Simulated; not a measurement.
Relaxation of C2H8FNOSSi (15 atoms, charge 0, multiplicity 1), to a largest force component of 0.015 eV/Å in at most 40 steps.

Level of theory: RKS PBE0/STO-3G.

```xyz
15
Properties=species:S:1:pos:R:3
C 0.244 -1.966 -0.126
C 0.265 -0.511 0.432
N 1.615 -0.014 0.331
F 0.049 -0.566 1.759
Si -0.985 0.710 -0.369
O -0.581 1.183 -1.906
S -0.888 2.567 0.753
H 0.475 -1.931 -1.214
H -0.801 -2.329 0.040
H 0.890 -2.587 0.412
H 1.708 0.853 0.895
H 1.900 0.205 -0.607
H -2.423 0.222 -0.350
H 0.190 0.733 -2.260
H -1.114 1.994 1.959
```

**Question.** Where does it end, and by what steps?

**Answer.** It did not converge within its limit. Limits of this set-up: minimal basis. After 39 steps the energy has fallen by 1.007 eV; H12 moved furthest, 2.03 Å.

```json
{"step": "0", "energy less start (eV)": "0.0000", "largest force component (eV/Å)": "3.546", "accepted": "yes"}
{"step": "2", "energy less start (eV)": "-0.7096", "largest force component (eV/Å)": "0.835", "accepted": "yes"}
{"step": "4", "energy less start (eV)": "-0.8136", "largest force component (eV/Å)": "0.439", "accepted": "yes"}
{"step": "6", "energy less start (eV)": "-0.8444", "largest force component (eV/Å)": "0.323", "accepted": "yes"}
{"step": "8", "energy less start (eV)": "-0.8773", "largest force component (eV/Å)": "0.281", "accepted": "yes"}
{"step": "10", "energy less start (eV)": "-0.8895", "largest force component (eV/Å)": "0.133", "accepted": "yes"}
{"step": "12", "energy less start (eV)": "-0.9013", "largest force component (eV/Å)": "0.181", "accepted": "yes"}
{"step": "14", "energy less start (eV)": "-0.9171", "largest force component (eV/Å)": "0.189", "accepted": "yes"}
{"step": "16", "energy less start (eV)": "-0.9327", "largest force component (eV/Å)": "0.157", "accepted": "yes"}
{"step": "18", "energy less start (eV)": "-0.9288", "largest force component (eV/Å)": "0.489", "accepted": "no"}
{"step": "20", "energy less start (eV)": "-0.9420", "largest force component (eV/Å)": "0.155", "accepted": "yes"}
{"step": "22", "energy less start (eV)": "-0.9456", "largest force component (eV/Å)": "0.093", "accepted": "yes"}
{"step": "24", "energy less start (eV)": "-0.9504", "largest force component (eV/Å)": "0.176", "accepted": "yes"}
{"step": "26", "energy less start (eV)": "-0.9554", "largest force component (eV/Å)": "0.112", "accepted": "yes"}
{"step": "28", "energy less start (eV)": "-0.9615", "largest force component (eV/Å)": "0.421", "accepted": "yes"}
{"step": "30", "energy less start (eV)": "-0.9739", "largest force component (eV/Å)": "0.164", "accepted": "yes"}
{"step": "32", "energy less start (eV)": "-0.9792", "largest force component (eV/Å)": "0.108", "accepted": "yes"}
{"step": "34", "energy less start (eV)": "-0.9846", "largest force component (eV/Å)": "0.472", "accepted": "yes"}
{"step": "36", "energy less start (eV)": "-0.9915", "largest force component (eV/Å)": "0.317", "accepted": "no"}
{"step": "38", "energy less start (eV)": "-1.0033", "largest force component (eV/Å)": "0.093", "accepted": "yes"}
{"step": "39", "energy less start (eV)": "-1.0075", "largest force component (eV/Å)": "0.220", "accepted": "yes"}
```

```xyz
15
Properties=species:S:1:pos:R:3
C 0.671 -1.555 -0.631
C 0.062 -0.722 0.558
N 1.126 -0.068 1.411
F -0.665 -1.612 1.373
Si -1.096 0.707 -0.090
O -1.849 0.320 -1.569
S 0.170 2.435 -0.239
H 1.238 -0.910 -1.316
H -0.119 -2.066 -1.198
H 1.353 -2.323 -0.240
H 1.287 0.885 0.964
H 2.029 -0.597 1.254
H -2.178 0.949 0.840
H -1.088 0.073 -2.197
H -0.394 3.047 0.832
```

The run took 4 min on 1 thread of Arm Neoverse V1, with other jobs on the host, peak memory 0.22 GiB.
